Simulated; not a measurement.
Results of a calculation; reference values are marked as such.
The thorium ion Th+, configuration [Rn] 6d1 7s2 (the NIST ground configuration). Code: a radial shooting solver on a logarithmic mesh with Libxc functionals. Model: scalar-relativistic Kohn-Sham, BLYP, spin-unpolarised, spherical densities, finite nucleus; Fermi nuclear charge, rms radius 5.7848 fm.

X-ray form factor f0, the Fourier transform of the density (f0(0) = 89):

sin(theta)/lambda (1/angstrom),f0 (electrons)
0.05,87.449
0.1,83.702
0.15,79.279
0.2,74.940
0.25,70.838
0.3,66.995
0.4,60.134
0.5,54.268
0.6,49.156
0.8,40.745
1,34.351
1.25,28.209
1.5,23.381
2,17.052

The calculation behind this needed 0.19 s of wall time on one thread (processor not recorded).
